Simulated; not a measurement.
Task: Isoelectronic series with 3 electrons, all held in the configuration [He] 2s1, which need not be the ground one along the series. Calculated with a radial shooting solver on a logarithmic mesh with Libxc functionals: scalar-relativistic Kohn-Sham, r2SCAN, spin-polarised, spherical densities, finite nucleus; open shells are filled with parallel spins first (spin-orbit coupling, left out, can overturn this in heavy ions); meta-GGA in the generalised Kohn-Sham scheme; Fermi nuclear charge, rms radius of each element as measured or else 0.836 A^(1/3) + 0.57 fm. Total energies (hartree) and orbital eigenvalues (Ry):

ion,E (hartree),2s up,1s down
Li,-7.48070,-0.24000,-3.90443
K16+,-388.96389,-74.23799,-324.0100
Co24+,-800.82050,-160.4981,-680.2981
Br32+,-1365.67259,-281.0352,-1172.117
Tc40+,-2090.16612,-437.5983,-1805.115
Sb48+,-2983.36437,-632.5944,-2587.006
Pr56+,-4057.3615,-869.2604,-3528.087
Ho64+,-5328.1325,-1151.913,-4641.946
Bi80+,-8552.6510,-1880.471,-7466.691
Pa88+,-10574.1460,-2345.180,-9234.930
Es96+,-12936.6007,-2896.077,-11297.87
Bh104+,-15719.6781,-3556.120,-13722.35

Estimate the row of Re72+.

Result: E (hartree) -6817.0200; 2s up -1486.356; 1s down -5946.722.

Run times: 13 timed runs behind this took 0.04 to 0.23 s of wall time each (median 0.05 s), on one thread (processor not recorded).
